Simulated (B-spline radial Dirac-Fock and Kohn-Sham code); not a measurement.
## Elastic scattering of 4.12 keV electrons by atomic lawrencium

Model: relativistic (Dirac) partial waves in the static field of the Dirac-Fock atom with Furness-McCarthy exchange, without polarisation or absorption potentials. Program: a B-spline atomic structure program.

```csv
θ (°),dσ/dΩ (a₀²/sr),Sherman function
0,599,0.000
10,7.65,0.003
20,1.12,0.003
30,0.384,-0.037
40,0.184,-0.022
50,0.108,0.095
60,0.0631,0.159
70,0.0370,-0.015
80,0.0297,-0.305
90,0.0361,-0.232
100,0.0433,-0.009
110,0.0387,0.199
120,0.0212,0.447
130,0.00615,0.529
140,0.0174,-0.421
150,0.0685,-0.235
160,0.148,-0.122
170,0.222,-0.053
180,0.252,0.000
```

The total elastic cross section is 6.65 a₀², the first transport cross section 0.701 a₀² and the second, weighted with (3/2) sin²θ, 0.793 a₀². The mean deflection is ⟨1 − cos θ⟩ = 0.105, and 4.3 % of the collisions scatter beyond 90°.

On this grid of angles the cross section has minima near 80°, 130°.

Phase shifts modulo π (rad) for κ = −1 to −5: 0.709, -1.510, -0.122, 1.501, 0.309.

Values without a named source are computed, but for edge energies of neutral atoms, which are taken from tables.
